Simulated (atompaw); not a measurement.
Pseudopotential generation for polonium (Po): PAW (atompaw), PBE, scalar-relativistic.

```json
{
 "Element": "polonium (Po)",
 "Generator": "atompaw 4.2.0.5",
 "Type": "PAW",
 "Functional": "PBE",
 "Relativity": "scalar-relativistic",
 "Frozen core": "[Xe] 4f14",
 "Valence charge": "16",
 "Reference configuration": "5d10 6s2 6p2.5 (charge +1.5)",
 "Partial waves": "6s (bound): rc 1.65 bohr; 6s channel at -1.05 Ry: rc 1.90 bohr; 6p (bound): rc 1.70 bohr; 6p channel at 2.35 Ry: rc 1.90 bohr; 5d (bound): rc 1.90 bohr; 5d channel at -2.85 Ry: rc 1.90 bohr",
 "Local potential": "vpsmatchnc scheme with l = 3 at -0.5 Ry, radius 1.50 bohr",
 "Core correction": "smooth core density matched at 1.70 bohr",
 "Augmentation charge": "sinc compensation charge, radius 1.50 bohr; PAW radius 1.90 bohr; waves and projectors: custom rrkj gramschmidtortho"
}
```

All-electron outer shells of the reference configuration (PBE, scalar-relativistic, ld1.x):

```tsv
shell	level (eV)	outermost node (bohr)	outermost maximum (bohr)
5p	-119.52	0.47	0.83
5d	-46.49	0.50	0.99
6s	-29.38	0.96	1.77
6p	-16.97	1.10	2.21
```

Problem. Does the generator finish with these settings?

Solution. No. atompaw 4.2.0.5 stopped with "atompaw: The overlap operator has at least one negative eigenvalue!": the overlap operator built from these waves and projectors is not positive definite.

Cost: the atompaw run behind this lasted 4 s of wall time on one thread (processor not recorded).
